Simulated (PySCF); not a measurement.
Compounds:

A. SMILES C=Cn1cnnc1C
B. `C=CCn1nccn1`
C. `C=C1C=C/C1=C(\F)OCF`
D. `InChI=1S/C9H8O/c1-3-4-5-6-7-8-9(2)10/h7-8H,1-2H3/b8-7-`

Spectrum 1. $^{1}$H NMR (500 MHz, computed): δ 7.16 (m, 1H), 6.67 (d, 1H), 5.98 (m, 2H), 5.29 (m, 1H), 5.16 (m, 1H). $^{13}$C{$^{1}$H} NMR (computed): δ 153.6 (C), 150.6 (C), 147.9 (CH), 147.3 (CH), 112.7 (C), 105.4 (CH2), 101.5 (CH2).

Spectrum 2. $^{1}$H NMR (500 MHz, computed): δ 6.80 (d, 1H), 6.23 (d, 1H), 2.35 (s, 3H), 2.18 (s, 3H). $^{13}$C{$^{1}$H} NMR (computed): δ 196.4 (C), 144.7 (CH), 130.1 (CH), 107.7 (C), 101.3 (C), 78.6 (C), 73.0 (C), 34.1 (CH3), 6.7 (CH3).

Spectrum 3. $^{1}$H NMR (500 MHz, computed): δ 7.66 (s, 2H), 6.48 (ddt, J = 18.0, 11.5, 7.4 Hz, 1H), 5.68 (dt, J = 18.0, 1.6 Hz, 1H), 5.49 (dt, J = 11.5, 1.5 Hz, 1H), 5.07 (dt, J = 7.4, 1.6 Hz, 2H). $^{13}$C{$^{1}$H} NMR (computed): δ 144.2 (CH), 138.7 (CH), 124.9 (CH2), 61.1 (CH2).

Spectrum 4. $^{1}$H NMR (500 MHz, computed): δ 8.30 (s, 1H), 6.89 (m, 1H), 5.59 (m, 1H), 5.14 (m, 1H), 2.52 (s, 3H). $^{13}$C{$^{1}$H} NMR (computed): δ 151.9 (C), 141.1 (CH), 132.9 (CH), 104.6 (CH2), 12.5 (CH3).

- GIAO PBE0/pcSseg-1 shieldings
- GFN2-xTB geometry
- J: B3LYP/pcJ-1 (spin–dipole term left out of most H,H and C,H couplings)
- run in PySCF 2.14.0 with density-fitted response routines
- no solvent model, one averaged value for each set of equivalent atoms, no relativistic terms, single conformer

References, each an isolated molecule treated in the same way: $^{1}$H (σ = 31.72 ppm) and $^{13}$C (σ = 186.93 ppm) vs TMS. Multiplet labels drop J under 1 Hz and among equivalent protons, and merge close values. Unscaled 3J(H,H) run several per cent high. Splittings of carbon signals by F and P are missing where no couplings were computed. Where no couplings were computed, multiplicities follow the n + 1 count of equivalent neighbours, and m marks all less simple cases (inequivalent or close neighbours, rings, F or P nearby). Shifts are as computed. Against solution values, carbons near 30 ppm lie about +3 ppm off and those near 130 ppm about +5 ppm. Of 1211 compounds with measured shifts, 218 miss one by over three times the rms of a fit or turn the order of signals round; such compounds aren't used in these exercises.

Question: Which spectrum belongs to which compound?

Answer: 1–C, 2–D, 3–B, 4–A.

- Spectrum 1 (C): 7 $^{13}$C signals; δC 153.6 is an alkene carbon bearing oxygen; δC 150.6 is a fully substituted alkene carbon.
- Spectrum 2 (D): 9 $^{13}$C signals; δC 196.4 is a ketone carbonyl carbon; δC 144.7 is an α carbon of a C=C–C=O unit.
- Spectrum 3 (B): 4 $^{13}$C signals; δC 144.2 is an alkene CH; δC 124.9 is a terminal =CH2 carbon.
- Spectrum 4 (A): 5 $^{13}$C signals; δC 132.9 is an alkene CH; δC 104.6 is a terminal =CH2 carbon.

Wall-clock times: PBE0/pcSseg-1 NMR shielding (4 runs, 15 to 18 atoms), 16 to 49 s each; B3LYP/pcJ-1 indirect spin-spin coupling (15 atoms), 67 s. They ran on one thread of various Arm Neoverse and Intel Xeon processors. This isn't a like-for-like benchmark. The hosts were shared, so the times are rough.
